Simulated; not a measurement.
Consider the formal exchange of groups at a B–C bond: `B[CH](B)[AlH2]` + `OC=[Se]` → `BC(O)=[Se]` + `B[CH2][AlH2]`.

Calculated with an electronic-structure code (gas phase, PBE0-D4/def2-TZVP geometries, no zero-point term in ΔE). CCSD(T)/CBS adds triple-zeta CCSD(T) − MP2 to the extrapolated MP2 energy (def2 sets, frozen cores). DFT in def2-TZVPP. For Se outer-core shells are correlated without core-valence functions, which leaves a few kJ/mol of doubt a bond. Scalar relativity is left out up to krypton. One conformer a species, not always the lowest. Close contacts that the SMILES don't draw, and that count in the energies: H···Al 2.01 Å in `B[CH](B)[AlH2]`; Se···B 2.31 Å in `BC(O)=[Se]`.

```csv
level,ΔE (kJ/mol)
PBE-D4,2.3
PBE,1.2
HF/def2-TZVPP,5.8
SCS-MP2/def2-TZVPP,9.7
```

(1) What does CCSD(T)/CBS give? (Best estimate.)

Largest T1 diagnostic among the species: 0.019.

Results:

(1) The calculation gave: +12.3 kJ/mol. The listed levels differ from it by -10.0, -11.1, -6.5, -2.6 kJ/mol.

From BLYP to BHLYP (50 % exact exchange), in def2-TZVPP and without D4, ΔE moves by +8.6 kJ/mol. At CCSD(T), def2-SVP lies −3.8 kJ/mol from the extrapolated value and def2-TZVPP −2.7 kJ/mol.

CCSD(T)/CBS has its own doubt, a few kJ/mol and more with outer-core shells, so smaller differences from it don't rank the levels.

Wall times of runs on species here (5 to 11 atoms): PBE-D4/def2-TZVPP single point (4 runs), 1.4 to 3.7 s each; CCSD(T)/def2-SVP single point (4 runs), 1.1 to 5.5 s each; PBE0-D4/def2-TZVP relaxation (4 runs), 13 to 44 s each; PBE0-D4/def2-TZVP vibrational analysis (4 runs), 39 s to 3 min each. They ran on 2 threads of Arm Neoverse V1 or Arm Neoverse V2. The hosts were shared with other jobs. The program was a development build.
